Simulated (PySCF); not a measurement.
C4H14F4N2Ti: core ionisation energies

Species: trans-Ti(NHMe2)2F4, C₄H₁₄F₄N₂Ti (singlet state).
Cartesian coordinates in Å at the PBE0-D3(BJ)/def2-SVP level; atoms count from 1:
```xyz
25
C4H14F4N2Ti angstrom
Ti    -0.227   -0.208   -0.022
N     -0.124   -0.452    2.171
C     -1.322    0.086    2.811
C      1.116    0.110    2.702
H     -0.109   -1.469    2.251
H     -2.213   -0.390    2.378
H     -1.374    1.162    2.597
H     -1.308   -0.072    3.903
H      1.197   -0.040    3.793
H      1.972   -0.353    2.196
H      1.131    1.186    2.478
N     -0.271    0.067   -2.211
C      0.322   -1.085   -2.885
C      0.339    1.339   -2.589
H     -1.277    0.094   -2.382
H     -0.200   -1.999   -2.572
H      1.370   -1.168   -2.567
H      0.275   -0.986   -3.983
H      0.298    1.504   -3.679
H     -0.174    2.157   -2.067
H      1.386    1.330   -2.258
F      1.549   -0.186   -0.347
F     -2.010   -0.186   -0.283
F     -0.224    1.532    0.454
F     -0.232   -2.009    0.079
```

Level of theory: delta-SCF UKS SCAN, pcX-2 on the ionised atom (unc-x2c-TZVPall on a metal), pcseg-1 elsewhere, spin-free X2C (PySCF). These are vertical core ionisation energies against the vacuum level, from separate self-consistent calculations with and without the core hole.

**Question.** List the computed XPS lines with their assignment.

**Answer.** 
```tsv
atom(s)	environment	level	binding energy (eV)	2p1/2 (eV)	count
Ti1	titanium bonded to 4 F and 2 N	Ti 2p3/2	463.83	469.54	1
N2/N12	nitrogen bonded to 2 C, Ti and H	N 1s	406.01	–	2
C3/C4/C13/C14	carbon bonded to N and 3 H	C 1s	291.82	–	4
F22/F23/F24/F25	fluorine bonded to Ti	F 1s	689.89	–	4
```

**Question.** Give the binding energy of C 1s of C3/C4/C13/C14 in hartree and in kJ/mol.

**Answer.** 291.82 eV = 10.7242 Eh = 28156 kJ/mol.

**Question.** Which effective nuclear charge Zeff reproduces each element's mean 1s value in the hydrogen-like formula E = 13.606 eV × Zeff²?

**Answer.** C (Z = 6): mean 291.8 eV, Zeff = 4.63, Z − Zeff = 1.37; N (Z = 7): mean 406.0 eV, Zeff = 5.46, Z − Zeff = 1.54; F (Z = 9): mean 689.9 eV, Zeff = 7.12, Z − Zeff = 1.88. Means run over the listed sites, weighted by atom count.

Topologically equivalent atoms share the value of their first member; where this conformer doesn't relate them by symmetry, their own values could differ. Spin–orbit and ligand-field terms were added within each 2p shell after the spin-free SCF. 2p1/2 minus 2p3/2 (ligand field included): Ti 5.72 eV. Satellites of the metal's 2p lines aren't described. Isolated species at its PBE0-D3(BJ)/def2-SVP geometry, gas phase. Metal 2p energies of this one-determinant scheme are less reliable than its 1s energies.

The PySCF run behind this (25 atoms in its input) took 65 s on 2 threads of AMD EPYC 9R45, with a peak memory of 1.6 GiB. The host was shared with other jobs, which can slow a run.
